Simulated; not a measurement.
Ionisation ladder of polonium, from Po44+ to Po74+ (ions without a valid solution omitted). Each ion is in the ground configuration listed by NIST, and IE = E(next ion) - E(this ion). Method: scalar-relativistic Kohn-Sham, SCAN, spin-polarised, spherical densities, finite nucleus; open shells are filled with parallel spins first (spin-orbit coupling, left out, can overturn this in heavy ions); meta-GGA in the generalised Kohn-Sham scheme; Fermi nuclear charge, rms radius 5.5628 fm; computed with a radial shooting solver on a logarithmic mesh with Libxc functionals.

\begin{tabular}{lrrrrrr}
species & configuration & IE, Delta-SCF (eV) & <r> HOMO (bohr) & IE, NIST (eV) & kind & error (eV) \\ \hline
Po44+ & [Kr] 4d4 & 2269.6 & 0.352 & 2281 & theory & -11.4 \\
Po45+ & [Kr] 4d3 & 2333.0 & 0.349 & 2345 & theory & -12.0 \\
Po46+ & [Kr] 4d2 & 2396.7 & 0.347 & 2414 & theory & -17.3 \\
Po47+ & [Kr] 4d1 & 2460.5 & 0.345 & 2480 & theory & -19.5 \\
Po48+ & [Kr] & 2797.1 & 0.346 & 2740 & theory & +57.1 \\
Po49+ & [Ar] 3d10 4s2 4p5 & 2859.3 & 0.345 & 2803 & theory & +56.3 \\
Po55+ & [Ar] 3d10 4s1 & 3535.6 & 0.325 & 3524 & semi-emp. & +11.4 \\
Po56+ & [Ar] 3d10 & 5844.7 & 0.150 & 5785 & theory & +59.7 \\
Po57+ & [Ar] 3d9 & 5993.0 & 0.149 & 5930 & theory & +63.0 \\
Po58+ & [Ar] 3d8 & 6141.7 & 0.148 & 6084 & theory & +57.7 \\
Po59+ & [Ar] 3d7 & 6290.6 & 0.147 & 6248 & theory & +42.6 \\
Po60+ & [Ar] 3d6 & 6439.5 & 0.146 & 6405 & theory & +34.5 \\
Po61+ & [Ar] 3d5 & 6647.0 & 0.145 & 6557 & theory & +90.0 \\
Po62+ & [Ar] 3d4 & 6803.4 & 0.144 & 6856 & theory & -52.6 \\
Po63+ & [Ar] 3d3 & 6960.2 & 0.143 & 7015 & theory & -54.8 \\
Po64+ & [Ar] 3d2 & 7117.0 & 0.142 & 7191 & theory & -74.0 \\
Po65+ & [Ar] 3d1 & 7273.7 & 0.141 & 7350 & theory & -76.3 \\
Po66+ & [Ar] & 7998.7 & 0.158 & 7810 & theory & +188.7 \\
Po67+ & [Ne] 3s2 3p5 & 8135.6 & 0.158 & 7950 & theory & +185.6 \\
Po70+ & [Ne] 3s2 3p2 & 8601.3 & 0.156 & 9050 & theory & -448.7 \\
Po71+ & [Ne] 3s2 3p1 & 8738.0 & 0.155 & 9220 & theory & -482.0 \\
Po74+ & [Ne] & 21400 & 0.0585 & 20670 & theory & +730.5 \\
\end{tabular}

Reference values: NIST Atomic Spectra Database (exp. = measured, semi-emp. = semi-empirical, theory = theoretical value adopted there). Errors are taken from the NIST values before rounding. The ionisation energy per charge of the ion left behind rises most, in proportion, at Po74+ ([Ne]), from 121.36 to 285.34 eV. Open shells are spherical and high-spin; term and fine-structure splittings are not resolved. Spin-orbit splitting is averaged out at the scalar-relativistic level.

Cost: 27 timed runs behind this took 0.07 to 1.8 s of wall time each (median 0.12 s), on one thread (processor not recorded).
